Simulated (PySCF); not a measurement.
Tl, quartet (a higher spin typed on purpose: the ground state of the Tl atom is a doublet, so this is an excited state) (core potentials on Tl).

PySCF was given this input:
```python
from pyscf import gto, scf, dft

mol = gto.Mole()
mol.atom = '''
    Tl    0.00000000    0.00000000    0.00000000
'''
mol.basis = 'def2-svp'
mol.ecp = {'Tl': 'def2-svp'}
mol.spin = 3
mol.verbose = 4
mol.build()

mf = dft.UKS(mol)
mf.xc = 'r2scan'
mf.kernel()
```

Question: Estimate the HOMO energy that R2SCAN/def2-SVP (PySCF) returns for this input.

Answer: -3.95 eV

Question: Estimate the <S^2> that R2SCAN/def2-SVP returns for this input.

Answer: 3.755

Question: What total energy does R2SCAN/def2-SVP give?

Answer: -172.358123 Ha

Question: Predict the number of basis functions from R2SCAN/def2-SVP.

Answer: 26

These values belong to the state on which the SCF converged, which isn't shown to be the lowest.
